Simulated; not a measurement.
Reactions of C4H7FS (`CC(=S)C(C)F`).

Computed with an electronic-structure code on PBE0-D4/def2-TZVP structures; ΔE is electronic, products minus reactants. CCSD(T)/CBS adds triple-zeta CCSD(T) − MP2 to the extrapolated MP2 energy (def2 sets, frozen cores). This one scheme is used for every species. Elements past krypton have def2 core potentials. For I outer-core shells are correlated without core-valence functions, which leaves a few kJ/mol of doubt a bond. One conformer a species, not always the lowest. Close contacts that the SMILES don't draw, and that count in the energies: O···B 1.68 Å in `BCO`.

(1) Order these by ΔE at CCSD(T)/CBS, lowest first. (An estimate is asked.)
A. `CC(=S)C(C)F` + `[SiH3]S` → `CC(F)S[SiH3]` + `CC=S`
B. `CC(=S)C(C)F` + `C=CI` → `C/C=C/I` + `CC(=S)CF`
C. `CC(=S)C(C)F` + `BCO` → `BCOC` + `CC(=S)CF`
D. `CC(=S)C(C)F` + CH₃SH → `CSC(C)F` + `CC=S`
E. `CC(=S)C(C)F` + NH₃ → `CC(N)=S` + `CCF`

Largest T1 diagnostic: 0.016, for `CC(N)=S`.

## Answers

(1) E (-6.1 kcal/mol), B (+2.0 kcal/mol), D (+4.9 kcal/mol), A (+8.2 kcal/mol), C (+14.6 kcal/mol).

Wall-clock times of runs on species here: PBE0-D4/def2-TZVP vibrational analysis (11 runs), 7.5 s to 2.5 min each. They ran on 2 to 4 threads of various AMD EPYC, Arm Neoverse and Intel Xeon processors (where recorded). Some shared hosts; development build.
